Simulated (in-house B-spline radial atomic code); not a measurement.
**Ionising the francium ion Fr⁸⁴⁺ with different functionals**

Computed with a B-spline radial code for spherical atoms: scalar-relativistic (spin-free X2C) Hamiltonian, Fermi nucleus of rms radius 5.6951 fm, spin-polarised at highest spin, spherical fractional occupations for the functionals. The ionisation energy is the difference of two self-consistent energies, [He] 2s1 → 1s2, without Breit or QED terms; ε is the level of the shell that loses the electron (its least bound occupied spin orbital). There is no spin-orbit coupling in this Hamiltonian.

```csv
method,rung,ΔSCF (eV),-ε(2s) (eV)
LDA exchange-only,LDA,28710.6,28549.0
BP86,GGA,28742.0,28578.3
PBE,GGA,28741.7,28575.3
BLYP,GGA,28741.7,28577.8
BHandHLYP,global hybrid,28736.7,28654.4
CAM-B3LYP,range-separated hybrid,28739.4,28609.1
```

**Question.** Among the functionals, which spreads more, the ΔSCF values or the orbital energies?

**Answer.** The orbital energies: ΔSCF values span about 31.4 eV and the orbital energies 105.4 eV.

**Question.** How do they compare with the NIST value?

**Answer.** NIST lists 28683.4 eV ± 0.5 (tabulated theory, ground level to ground level). Errors run from +27.2 to +58.6 eV. The correlated functionals all miss on the same side by more than they spread, so the cause is common to them (Breit-QED terms, or a listed next ion that isn't the cheapest removal here) and closeness doesn't rank the functionals.

Cost: 6 timed runs behind this took 0.1 to 0.24 s of wall time each (median 0.14 s), on one thread (processor not recorded).
